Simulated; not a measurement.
Z-matrix (Å, degrees):
```
Ti
Cl 1 2.271
N 1 1.877 2 111.6
N 1 1.877 2 111.6 3 120.0
C 1 3.026 2 122.1 3 99.7
C 1 2.819 2 93.4 3 21.4
N 1 1.877 2 111.6 3 -120.0
C 1 2.818 2 93.4 3 -98.6
C 1 3.026 2 122.1 3 -20.3
C 1 2.819 2 93.4 3 141.4
C 1 3.026 2 122.1 3 -140.3
H 5 1.100 1 123.9 2 134.8
H 5 1.090 1 82.7 2 -118.3
H 5 1.100 1 121.5 2 -11.2
H 6 1.099 1 126.0 2 149.7
H 6 1.098 1 123.3 2 -51.1
H 6 1.095 1 73.9 2 49.2
H 8 1.095 1 73.9 2 49.2
H 8 1.099 1 126.0 2 149.7
H 8 1.098 1 123.3 2 -51.1
H 9 1.100 1 121.5 2 -11.2
H 9 1.090 1 82.7 2 -118.4
H 9 1.100 1 123.9 2 134.8
H 10 1.099 1 126.0 2 149.7
H 10 1.095 1 74.0 2 49.2
H 10 1.098 1 123.3 2 -51.2
H 11 1.100 1 123.9 2 134.9
H 11 1.090 1 82.7 2 -118.3
H 11 1.100 1 121.5 2 -11.1
```

The species carries charge 0 and has multiplicity 1.

Question: List the PBE/def2-TZVPP orbital energies in eV (the Gaussian-basis code of the program). (Best estimate.)

Answer: Computed: Occupied: -4835.18, -2737.49, -529.50, -442.04, -442.04, -442.03, -380.25, -380.25, -380.25, -269.55, -269.55, -269.55, -269.47, -269.47, -269.47, -248.08, -188.69, -188.64, -188.64, -59.98, -37.13, -37.13, -37.03, -22.23, -22.07, -22.07, -18.57, -17.59, -17.59, -17.49, -14.86, -14.80, -14.80, -11.59, -11.33, -11.33, -11.17, -11.17, -11.15, -10.95, -10.95, -10.88, -9.56, -9.49, -9.49, -9.00, -9.00, -8.96, -7.79, -7.79, -7.73, -7.44, -6.85, -6.85, -5.33, -5.33, -5.25. Lowest empty: -1.80, -1.79, -1.05, -0.65, -0.65, -0.33, 0.81, 0.81.
